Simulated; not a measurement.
Reactions of C$_{2}$H$_{7}$BF$_{2}$Si, SMILES `C[SiH2]CB(F)F`.

Computed with an electronic-structure code on PBE0-D4/def2-TZVP structures; ΔE is electronic, products minus reactants. CCSD(T)/CBS is the MP2 limit (def2-TZVPP, def2-QZVPP) plus CCSD(T) − MP2 in def2-TZVPP, frozen cores. This one scheme is used for every species. Functionals use def2-TZVPP. For As, Ge outer-core shells are correlated without core-valence functions, which leaves a few kJ/mol of doubt a bond. Scalar relativity is left out up to krypton. One conformer a species, not always the lowest.

| reaction | CCSD(T)/CBS(def2) (kJ/mol) |
| --- | --- |
| `C[SiH2]CB(F)F` + `FC[SiH3]` → `C[SiH2]CF` + `FB(F)C[SiH3]` | 0 |
| `C[SiH2]CB(F)F` + `OB(O)O` → `COB(O)O` + `FB(F)C[SiH3]` | 100 |
| `C[SiH2]CB(F)F` + `BNC` → `BN(C)[SiH2]C` + `CB(F)F` | -33 |
| `C[SiH2]CB(F)F` + `C[S][GeH3]` → `CSB(F)F` + `C[SiH2][CH2][GeH3]` | 9 |
| `C[SiH2]CB(F)F` + silanol → `FB(F)O[SiH3]` + `C[SiH2]C` | -107 |
| `C[SiH2]CB(F)F` + `OC(F)F` → `OC(F)B(F)F` + `C[SiH2]CF` | 141 |
| `C[SiH2]CB(F)F` + `[SiH3]C[AsH2]` → `C[SiH2]C[AsH2]` + `FB(F)C[SiH3]` | ? |
| `C[SiH2]CB(F)F` + `FC1(S)CO1` → `CSC1(F)CO1` + `FB(F)C[SiH3]` | 42 |
| `C[SiH2]CB(F)F` + `C[CH2][AlH][SH]` → `C[SiH2][CH2][AlH][SH]` + `CCB(F)F` | ? |
| `C[SiH2]CB(F)F` + `C=[N][GeH3]` → `C=NB(F)F` + `C[SiH2][CH2][GeH3]` | ? |

Question: Fill in the missing values. (Best estimate.)

Answer: The calculation gave: `C[SiH2]CB(F)F` + `[SiH3]C[AsH2]` → `C[SiH2]C[AsH2]` + `FB(F)C[SiH3]`: +4.6 kJ/mol; `C[SiH2]CB(F)F` + `C[CH2][AlH][SH]` → `C[SiH2][CH2][AlH][SH]` + `CCB(F)F`: -11.2 kJ/mol; `C[SiH2]CB(F)F` + `C=[N][GeH3]` → `C=NB(F)F` + `C[SiH2][CH2][GeH3]`: -34.5 kJ/mol.

Largest T1 diagnostic: 0.013, for `C=NB(F)F`.

Wall times of runs on species here (6 to 15 atoms): PBE0-D4/def2-TZVPP single point (26 runs), 0.85 to 8.5 s each on 2 to 4 threads, plus one NVIDIA H100 GPU for 2 of the runs; PBE0-D4/def2-TZVP vibrational analysis (20 runs), 22 s to 6.4 min each on 2 to 4 threads, plus one NVIDIA H100 GPU for one of the runs. They ran on various AMD EPYC, Arm Neoverse and Intel Xeon processors (where recorded). Some hosts and some GPUs were shared with other jobs. The program was a development build.
